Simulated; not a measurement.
Born–Oppenheimer molecular dynamics of FGaH6Si (9 atoms, charge 0, multiplicity 1). It starts at the highest image of a converged band. Of that band: Neighbouring images differ by up to 1.4 eV, so the band resolves the path poorly. A vibrational analysis at the climbing image gives one clearly imaginary mode, 823i cm⁻¹: a first-order saddle point.

These are results of an electronic-structure code, RHF/def2-SVP, not measurements.

```yaml
ensemble: NVE (velocity Verlet)
time_step: 0.5 fs
steps_asked: 200
starting_velocities_drawn_for: 300 K
seed: 12040
```

Frames 2.5 fs apart, positions in Å, forces in eV/Å.

Velocities at 45 fs (Å/ps):

```
Ga -1.21 -1.27 3.58
F 19.06 9.06 -13.29
H -15.18 -10.52 35.05
H -11.70 -4.72 38.09
H -45.44 -4.04 -64.43
Si -6.33 -1.65 -0.67
H -34.84 -6.04 9.50
H 3.88 -11.58 7.96
H 4.56 0.27 -4.46
```

```xyz
9
Properties=species:S:1:pos:R:3:forces:R:3 time_fs=45 energy_less_start_eV=-1.045 T=1445
Ga -1.262 -0.208 -0.874 1.47 0.33 1.19
F 0.849 0.679 -1.917 -0.10 0.02 -0.37
H -1.325 -1.456 -1.720 -0.13 -0.99 -0.58
H -2.065 1.024 -1.236 -0.66 0.81 -0.17
H 1.621 0.900 -1.502 0.11 0.01 0.14
Si 0.203 -0.190 1.214 -1.38 -1.08 -0.66
H 1.574 0.281 1.010 0.44 0.27 -0.10
H 0.282 -1.620 1.691 0.12 0.44 0.11
H -0.485 0.629 2.221 0.13 0.19 0.44
9
Properties=species:S:1:pos:R:3:forces:R:3 time_fs=47.5 energy_less_start_eV=-0.939 T=1331
Ga -1.264 -0.211 -0.864 1.08 0.30 1.13
F 0.890 0.700 -1.954 -4.10 -1.21 -2.21
H -1.367 -1.512 -1.652 -0.12 -0.67 -0.53
H -2.113 1.036 -1.147 -0.41 0.48 -0.22
H 1.629 0.926 -1.599 4.05 1.22 2.03
Si 0.185 -0.196 1.212 -1.86 -1.53 -0.36
H 1.512 0.278 1.029 1.39 0.57 -0.28
H 0.294 -1.632 1.713 0.01 0.66 -0.01
H -0.472 0.636 2.225 -0.03 0.18 0.46
9
Properties=species:S:1:pos:R:3:forces:R:3 time_fs=50 energy_less_start_eV=-0.828 T=1218
Ga -1.266 -0.214 -0.854 0.35 0.12 0.54
F 0.922 0.718 -1.996 4.38 1.42 1.82
H -1.415 -1.604 -1.612 -0.03 0.33 -0.08
H -2.184 1.074 -1.070 0.16 -0.32 -0.19
H 1.813 1.002 -1.602 -4.54 -1.47 -1.91
Si 0.164 -0.204 1.209 -0.86 -0.57 -0.07
H 1.524 0.305 1.032 0.54 0.23 -0.22
H 0.308 -1.608 1.735 -0.02 0.34 0.02
H -0.460 0.653 2.254 0.03 -0.08 0.10
9
Properties=species:S:1:pos:R:3:forces:R:3 time_fs=52.5 energy_less_start_eV=-1.033 T=1433
Ga -1.267 -0.217 -0.843 -0.37 -0.13 0.27
F 0.965 0.740 -2.034 0.63 0.23 0.18
H -1.465 -1.678 -1.579 0.10 1.02 0.15
H -2.247 1.094 -1.006 0.57 -0.79 -0.24
H 1.776 1.007 -1.696 -0.81 -0.28 -0.23
Si 0.141 -0.214 1.206 0.54 0.86 0.13
H 1.566 0.346 1.022 -0.73 -0.29 -0.11
H 0.320 -1.565 1.758 0.00 -0.29 0.15
H -0.446 0.664 2.289 0.07 -0.32 -0.30
9
Properties=species:S:1:pos:R:3:forces:R:3 time_fs=55 energy_less_start_eV=-0.766 T=1144
Ga -1.268 -0.220 -0.832 -0.69 -0.31 0.29
F 1.006 0.761 -2.073 -5.45 -1.85 -2.20
H -1.510 -1.694 -1.538 0.18 1.07 0.10
H -2.277 1.071 -0.956 0.61 -0.71 -0.32
H 1.750 1.016 -1.781 5.27 1.79 2.17
Si 0.119 -0.222 1.203 1.26 1.40 0.26
H 1.568 0.370 1.004 -1.15 -0.50 -0.07
H 0.333 -1.538 1.790 0.01 -0.60 0.16
H -0.428 0.659 2.307 -0.03 -0.30 -0.40
9
Properties=species:S:1:pos:R:3:forces:R:3 time_fs=57.5 energy_less_start_eV=-0.733 T=1113
Ga -1.270 -0.223 -0.820 -0.46 -0.34 0.51
F 1.036 0.779 -2.116 4.23 1.50 1.61
H -1.544 -1.649 -1.492 0.17 0.48 -0.21
H -2.272 1.007 -0.925 0.25 -0.11 -0.38
H 1.933 1.094 -1.777 -4.47 -1.59 -1.58
Si 0.100 -0.227 1.200 1.26 0.67 0.40
H 1.506 0.367 0.982 -0.65 -0.34 -0.12
H 0.345 -1.544 1.829 -0.07 -0.25 -0.10
H -0.413 0.636 2.304 -0.26 -0.02 -0.14
9
Properties=species:S:1:pos:R:3:forces:R:3 time_fs=60 energy_less_start_eV=-0.943 T=1335
Ga -1.273 -0.226 -0.808 0.03 -0.25 0.95
F 1.077 0.800 -2.156 1.34 0.49 0.54
H -1.568 -1.578 -1.459 0.06 -0.55 -0.71
H -2.254 0.938 -0.917 -0.34 0.77 -0.45
H 1.904 1.097 -1.846 -1.56 -0.57 -0.50
Si 0.083 -0.231 1.199 0.54 -0.54 0.64
H 1.409 0.344 0.952 0.57 0.15 -0.27
H 0.354 -1.563 1.863 -0.19 0.23 -0.40
H -0.413 0.613 2.293 -0.46 0.28 0.20
9
Properties=species:S:1:pos:R:3:forces:R:3 time_fs=62.5 energy_less_start_eV=-0.634 T=1003
Ga -1.275 -0.230 -0.796 0.05 -0.12 1.02
F 1.118 0.822 -2.195 -6.38 -2.34 -2.35
H -1.589 -1.537 -1.468 0.01 -1.03 -0.92
H -2.254 0.913 -0.936 -0.50 1.06 -0.43
H 1.851 1.091 -1.920 6.20 2.27 2.40
Si 0.067 -0.236 1.199 -0.13 -0.99 0.95
H 1.344 0.331 0.906 1.36 0.50 -0.35
H 0.351 -1.571 1.874 -0.21 0.37 -0.49
H -0.439 0.605 2.292 -0.40 0.28 0.18
9
Properties=species:S:1:pos:R:3:forces:R:3 time_fs=65 energy_less_start_eV=-0.755 T=1136
Ga -1.278 -0.233 -0.782 -0.72 -0.16 0.23
F 1.146 0.838 -2.239 4.09 1.52 1.66
H -1.607 -1.551 -1.528 0.18 -0.32 -0.46
H -2.281 0.946 -0.979 0.05 0.40 -0.26
H 2.030 1.168 -1.902 -4.30 -1.61 -1.58
Si 0.051 -0.243 1.201 0.40 -0.08 0.90
H 1.351 0.343 0.842 0.49 0.16 -0.03
H 0.337 -1.558 1.857 -0.09 0.06 -0.29
H -0.488 0.613 2.299 -0.10 0.02 -0.17
9
Properties=species:S:1:pos:R:3:forces:R:3 time_fs=67.5 energy_less_start_eV=-0.937 T=1330
Ga -1.281 -0.237 -0.768 -1.55 -0.26 -0.79
F 1.184 0.859 -2.279 1.91 0.72 0.84
H -1.615 -1.584 -1.616 0.38 0.56 0.18
H -2.304 1.003 -1.037 0.63 -0.36 -0.02
H 2.012 1.172 -1.956 -2.09 -0.80 -0.76
Si 0.036 -0.250 1.204 1.12 1.13 0.48
H 1.387 0.365 0.776 -0.65 -0.32 0.42
H 0.318 -1.544 1.824 0.07 -0.47 0.05
H -0.543 0.622 2.297 0.18 -0.20 -0.41
9
Properties=species:S:1:pos:R:3:forces:R:3 time_fs=70 energy_less_start_eV=-0.597 T=965
Ga -1.285 -0.241 -0.755 -1.84 -0.27 -1.48
F 1.225 0.880 -2.317 -6.90 -2.66 -2.70
H -1.600 -1.587 -1.693 0.43 0.90 0.57
H -2.292 1.040 -1.097 0.81 -0.68 0.17
H 1.942 1.156 -2.026 6.76 2.60 2.78
Si 0.024 -0.254 1.209 1.34 1.34 0.11
H 1.387 0.369 0.734 -1.00 -0.45 0.63
H 0.302 -1.554 1.793 0.13 -0.58 0.21
H -0.588 0.620 2.272 0.27 -0.18 -0.28
9
Properties=species:S:1:pos:R:3:forces:R:3 time_fs=72.5 energy_less_start_eV=-0.716 T=1093
Ga -1.291 -0.245 -0.744 -1.52 -0.21 -1.74
F 1.252 0.896 -2.361 3.94 1.52 1.79
H -1.561 -1.539 -1.739 0.33 0.67 0.59
H -2.234 1.039 -1.147 0.59 -0.51 0.26
H 2.115 1.233 -1.996 -4.08 -1.59 -1.70
Si 0.014 -0.256 1.214 1.01 0.28 0.00
H 1.332 0.348 0.728 -0.46 -0.19 0.51
H 0.293 -1.597 1.773 0.03 -0.03 0.10
H -0.619 0.608 2.233 0.15 0.06 0.19
```

Of the whole run (100 fs, mean temperature of the second half 1111 K): The conserved energy stayed within 1.2 meV per atom of its start (net change 1 meV per atom), so the integration is sound. The kinetic energy rose, since the run started high on the potential surface and went downhill. It ends in pieces (FH + GaH5Si), so much of that is their flight and rotation, not heat. A run of 0.1 ps of so small a system gives no equilibrium averages. The orbitals stay closed-shell, which can raise the energy where a bond breaks towards radicals; this wasn't checked here.

Run time: 3 min on 2 threads of AMD EPYC 7B13 (Zen 3), with other jobs on the host, peak memory 0.21 GiB.
